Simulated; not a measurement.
Reaction (isomerisation): `C=C[O][AlH][OH]` → `C=[CH][Al]([OH])[OH]`

Gas-phase electronic energies from the program, PBE0-D4/def2-TZVP geometries. CCSD(T)/CBS adds triple-zeta CCSD(T) − MP2 to the extrapolated MP2 energy (def2 sets, frozen cores). DFT in def2-TZVPP. B3LYP here is the variant with VWN-RPA as its local correlation; programs differ in this. One conformer a species, not always the lowest.

```tsv
level	ΔE (kcal/mol)
B3LYP-D4	-14.3
ωB97X-V	-14.2
HF/CBS(def2)	-13.7
CCSD/CBS(def2)	-17.1
```

What does CCSD(T)/CBS give? (Estimate.)

The program gave: -17.2 kcal/mol. The listed levels differ from it by 2.9, 3.0, 3.5, 0.1 kcal/mol.

Largest T1 diagnostic among the species: 0.013.

In def2-TZVPP, CCSD(T) changes the Hartree–Fock value by −2.6 kcal/mol (the triples alone add −0.1 kcal/mol) and MP2 changes it by −3.6 kcal/mol.

CCSD(T)/CBS has its own doubt, a few kJ/mol and more with outer-core shells, so smaller differences from it don't rank the levels.

Wall-clock times of runs on species here (10 atoms): PBE0-D4/def2-TZVPP single point (2 runs), 2.4 to 2.5 s each; CCSD(T)/def2-TZVPP single point (2 runs), 1.8 to 1.9 min each. They ran on 4 threads of Arm Neoverse V1. The hosts were shared, so the times are rough. The program was a development build.
